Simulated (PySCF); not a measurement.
Gas-phase reaction: 4 Zn + 4 H + C4H8 (1-butene) → 4 ZnCH3

Computed with PySCF and rigid-rotor harmonic-oscillator thermochemistry at 1 bar. † marks an energy on the PBE0/def2-TZVP geometry and frequencies. CCSD(T) freezes the core. Open shells (unrestricted): H (multiplicity 2), ZnCH3 (multiplicity 2); the rest are closed-shell singlets. Zn: all electrons, no relativistic terms. ZnCH3: computed as isolated molecules; such fragments, hydroxides, amides, oligomers or adducts are transient or little studied in the gas. CCSD(T) isn't extrapolated to the basis-set limit.

PBE0/def2-SVP† gives ΔH°(298 K) = -581 kJ.

What do BLYP/def2-TZVP†, PBE/def2-TZVP†, CCSD(T)/def2-SVP† give?

BLYP/def2-TZVP†: -506 kJ; PBE/def2-TZVP†: -548 kJ; CCSD(T)/def2-SVP†: -486 kJ. For scale, ΔH°(298 K) is -581 kJ at this level, -556 kJ at ωB97M-V/def2-TZVP†, and runs from -763 to -420 kJ over the 19 levels computed.
